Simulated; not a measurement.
Reactions of `OC(=S)OC[SiH3]`.

Isolated molecules relaxed with PBE0-D4/def2-TZVP; ΔE leaves out vibrations. CCSD(T)/CBS is the MP2 limit (def2-TZVPP, def2-QZVPP) plus CCSD(T) − MP2 in def2-TZVPP, frozen cores. This one scheme is used for every species, atoms too. Functionals use def2-TZVPP. No spin–orbit coupling; open shells (•) take unrestricted orbitals. Spin–orbit coupling would lower the free atoms: a little for C, O, S, Si. Bonds to Ga are less sure, by a few kJ/mol each and by 10 to 20 or more in all where they break to atoms, as the def2 sets lack core-valence functions. Scalar relativity is left out up to krypton. One conformer a species, not always the lowest.

```csv
reaction,ωB97X-V (eV),r2SCAN-D4 (eV)
`OC(=S)OC[SiH3]` → 2 C• + 6 H• + 2 O• + S• + Si•,45.64,45.70
`OC(=S)OC[SiH3]` → `O/C([SiH3])=C(\O)S`,0.41,0.40
`OC(=S)OC[SiH3]` → `[CH2]` (triplet) + `OC(=S)O[SiH3]`,3.03,2.67
`OC(=S)OC[SiH3]` + `FCS` → `FCSC[SiH3]` + `OC(O)=S`,-0.54,-0.59
`OC(=S)OC[SiH3]` → `O[Si]1(S)CCO1`,-3.82,-3.75
`OC(=S)OC[SiH3]` → `O=COC[SiH2]S`,-1.20,-1.13
`OC(=S)OC[SiH3]` → `C=C[Si](O)(O)S`,-4.02,-4.03
`OC(=S)OC[SiH3]` + `[SH][GaH2]` → `[SiH3]C[S][GaH2]` + `OC(O)=S`,-0.39,-0.44
```

Q: Give the CCSD(T)/CBS values in the same order. (Estimate.)

A: The calculation gave: 45.39, 0.29, 2.86, -0.59, -3.96, -1.20, -4.35, -0.47 eV.

Largest T1 diagnostic: 0.016, for `OC(O)=S`.

Wall-clock times of runs on species here (3 to 12 atoms): PBE0-D4/def2-TZVPP single point (12 runs), 0.5 to 6 s each on 2 to 4 threads, plus one NVIDIA H100 GPU for 5 of the runs; PBE0-D4/def2-TZVP vibrational analysis (4 runs), 1.9 to 38 s each on 2 threads. They ran on various AMD EPYC, Arm Neoverse and Intel Xeon processors (where recorded). Some hosts and some GPUs were shared with other jobs. The program was a development build.
